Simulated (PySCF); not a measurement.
Sn (SMILES [Sn]), triplet (core potentials on Sn).

PySCF was given this input:
```python
from pyscf import gto, scf

mol = gto.M(
    atom='''
Sn    0.000000    0.000000    0.000000
''',
    basis='def2-tzvp',
    ecp={'Sn': 'def2-tzvp'},
    charge=0,
    spin=2,
    verbose=4,
)

mf = scf.UHF(mol)
mf = mf.density_fit(auxbasis='def2-universal-jkfit')
mf.kernel()
```

**Question.** What is the computed number of basis functions (PySCF with DF-HF/def2-TZVP)?

**Answer.** 50

**Question.** Predict the HOMO energy from DF-HF/def2-TZVP.

**Answer.** -7.26 eV

**Question.** What is the computed <S^2> (DF-HF/def2-TZVP)?

**Answer.** 2.012

These values belong to the state on which the SCF converged, which isn't shown to be the lowest.
